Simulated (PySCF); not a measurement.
Job file and geometry (Å, from GFN2-xTB) of an NMR shielding run on `F[C@@H](C[SiH3])CBr`, C3H8BrFSi, GIAO PBE0/pcSseg-1 NMR shielding, non-relativistic, gas phase (PySCF); density fitting, a coarse starting grid and PySCF grid level 2 are the driver's defaults:

```
$ OMP_NUM_THREADS=1 python probes_run.py task.json out

{"job": {"kind": "nmr", "xc": "PBE0", "basis": "pcSseg-1"}, "charge": 0, "multiplicity": 1}
F     -0.683045    -0.395895     1.492726
C     -0.668472     0.228400     0.259653
C      0.562780    -0.220041    -0.508351
Si     2.173425     0.058381     0.486892
C     -1.947887    -0.133618    -0.478123
Br    -3.518156     0.731842     0.292356
H     -0.630132     1.305150     0.470014
H      0.454748    -1.277985    -0.753315
H      0.598127     0.326781    -1.450414
H      2.111454    -0.678329     1.743299
H      3.266211    -0.425048    -0.357421
H      2.299456     1.497819     0.722834
H     -1.895765     0.189899    -1.516160
H     -2.123420    -1.207830    -0.426157
```

**Question.** Write the output of this run.

**Answer.** 
```
coarse grid: 54360 points
cycle   1  E = -3081.5945839214  dE = -8.358e-01  |g| = 8.303e-01  |ddm| = 3.270e+00
cycle   2  E = -3081.5693906043  dE =  2.519e-02  |g| = 7.485e-01  |ddm| = 8.283e-01
cycle   3  E = -3081.6413269086  dE = -7.194e-02  |g| = 2.237e-01  |ddm| = 5.885e-01
cycle   4  E = -3081.6484422475  dE = -7.115e-03  |g| = 4.393e-02  |ddm| = 1.349e-01
cycle   5  E = -3081.6486953273  dE = -2.531e-04  |g| = 1.196e-02  |ddm| = 4.241e-02
cycle   6  E = -3081.6487337632  dE = -3.844e-05  |g| = 1.886e-03  |ddm| = 1.457e-02
cycle   7  E = -3081.6487345168  dE = -7.537e-07  |g| = 7.839e-04  |ddm| = 2.361e-03
final grid: 113208 points
cycle   8  E = -3081.6487788560  dE =  8.427e-08  |g| = 1.021e-03  |ddm| = 1.728e-03
cycle   9  E = -3081.6487786169  dE =  2.392e-07  |g| = 1.409e-03  |ddm| = 2.013e-03
cycle  10  E = -3081.6487791088  dE = -4.919e-07  |g| = 9.389e-05  |ddm| = 1.198e-03
cycle  11  E = -3081.6487791101  dE = -1.357e-09  |g| = 1.022e-05  |ddm| = 8.888e-05
cycle  12  E = -3081.6487791101  dE = -2.501e-11  |g| = 4.778e-06  |ddm| = 1.203e-05
converged SCF energy = -3081.6487791101

GIAO shielding tensors (ppm)
atom      isotropic    diamagn.    paramagn.     s11        s22        s33       span
  0 F      371.575     475.476    -103.901    352.763    370.843    391.118     38.355
  1 C       89.250     243.903    -154.653     62.897     85.130    119.723     56.826
  2 C      167.474     253.472     -85.998    147.960    163.313    191.149     43.188
  3 Si     423.135     879.193    -456.058    400.988    411.579    456.839     55.851
  4 C      135.943     245.182    -109.240    105.150    139.784    162.894     57.744
  5 Br    2301.079    3120.568    -819.489   1761.327   2110.960   3030.949   1269.622
  6 H       26.964      30.850      -3.887     23.709     28.225     28.957      5.248
  7 H       30.619      31.997      -1.379     26.109     30.699     35.048      8.939
  8 H       31.021      31.988      -0.967     25.785     30.417     36.863     11.078
  9 H       27.594      28.572      -0.978     23.539     26.885     32.359      8.820
 10 H       27.827      28.254      -0.427     24.350     25.471     33.659      9.309
 11 H       27.782      28.639      -0.856     24.315     26.117     32.915      8.600
 12 H       28.377      28.757      -0.381     20.645     29.541     34.945     14.299
 13 H       28.054      28.445      -0.391     21.683     28.249     34.230     12.547
```

Relativistic effects, spin–orbit coupling among them, are left out; they matter for Br and for the light atoms bonded to it.

Size and cost of the density-fitted run: 173 basis functions, 35 s wall time on 1 thread of an Arm Neoverse V1, shared host; peak memory 0.76 GiB.
